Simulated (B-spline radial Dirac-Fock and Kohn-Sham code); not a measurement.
Auger decay of the N3 hole in Cm⁵⁺

System: Cm⁵⁺, 1s2 2s2 2p6 3s2 3p6 3d10 4s2 4p6 4d10 4f14 5s2 5p6 5d10 5f5 6s2 6p6, inside a Watson sphere of charge -5 and radius 2.7 Å (a model of the Madelung potential; inside it an electron's potential energy is raised by 26.7 eV).

Model: independent-particle rates on relativistic LDA orbitals of the hole state (multipoles up to L = 3, Coulomb Auger matrix elements, transition energies from Dirac-Fock). Program: a B-spline atomic structure program. Kinetic energies are configuration averages from the vacuum level; the two-hole energies are estimated from single-hole states.

```
transition  kinetic energy (eV)  width (meV)  share (%)
   N3-N5O3                29.11         1420       16.0
   N3-N4O4                91.49          200        2.3
   N3-N4O5                102.5          297        3.3
   N3-N5O4                144.4         1290       14.6
   N3-N5O5                156.5         1550       17.5
   N3-N4P3                220.2         80.2        0.9
   N3-N5P1                230.5          259        2.9
   N3-N5P2                257.8          246        2.8
   N3-N6O1                260.3         99.3        1.1
   N3-N5P3                273.8          241        2.7
   N3-N7O1                274.3          234        2.6
   N3-N5O6                278.7         71.2        0.8
   N3-N5O7                280.4         92.8        1.0
   N3-N7O2                350.2          180        2.0
   N3-N6O3                411.4          540        6.1
   N3-N7O3                425.5          655        7.4
   N3-N6O5                538.6         81.8        0.9
   N3-N7O5                552.8          112        1.3
   N3-O2O3                589.7         58.9        0.7
   N3-N6P3                656.3         66.2        0.7
   N3-O3O3                663.0         74.6        0.8
   N3-N7P3                670.3         81.1        0.9
   N3-O3O4                777.8         92.1        1.0
   N3-O3O5                790.5          123        1.4
```

Coster-Kronig rates are the weakest part of this model and often come out 1.5 to 2.5 times too large. The listed channels hold 92 % of the non-radiative rate. Summed by principal shells, of 8.87 eV in all: NNO 79.2 %, NNP 12.9 %, NOO 6.0 %, NOP 1.2 %, NNN 0.7 %.

Values without a named source are computed, but for edge energies of neutral atoms, which are taken from tables.
